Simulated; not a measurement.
The numbers below are computed, except where a source is named.
The neon ion Ne4+, 6 electrons, occupied as [He] 2s1.75 2p2 3s0.25 (fractional occupations, a model configuration). Code: a radial shooting solver on a logarithmic mesh with Libxc functionals. Model: non-relativistic Kohn-Sham, BP86, spin-polarised, spherical densities, point nucleus; open shells are filled with parallel spins first.

Normalised radial functions P(r) = r R(r), r in bohr:

r	1s up	2p down
0.01575	0.8189	0.0087
0.0197	0.9848	0.0134
0.02484	1.1798	0.0208
0.03108	1.3870	0.0316
0.0392	1.6136	0.0482
0.04904	1.8311	0.0720
0.06185	2.0349	0.1077
0.07737	2.1854	0.1566
0.09758	2.2623	0.2268
0.1221	2.2313	0.3174
0.154	2.0701	0.4376
0.1926	1.7905	0.5782
0.2429	1.4033	0.7421
0.3039	0.9921	0.9027
0.3832	0.6009	1.0462
0.4794	0.3121	1.1321
0.6046	0.1269	1.1334
0.7564	0.0407	1.0305
0.954	0.0089	0.8271
1.193	0.0014	0.5796
1.505	0.0001	0.3340
1.883	0.0000	0.1581
2.375	0.0000	0.0553
2.971	0.0000	0.0142
3.747	0.0000	0.0022
4.687	0.0000	0.0002
5.911	0.0000	0.0000

1s up: eigenvalue -958.37 eV, 0 radial nodes, <r> = 0.158 bohr, 90 % of the charge inside 0.282 bohr. 2p down (empty): eigenvalue -107.67 eV, 0 radial nodes, <r> = 0.712 bohr, 90 % of the charge inside 1.17 bohr.

Timing: the run behind this needed 0.08 s of wall time on one thread (processor not recorded).
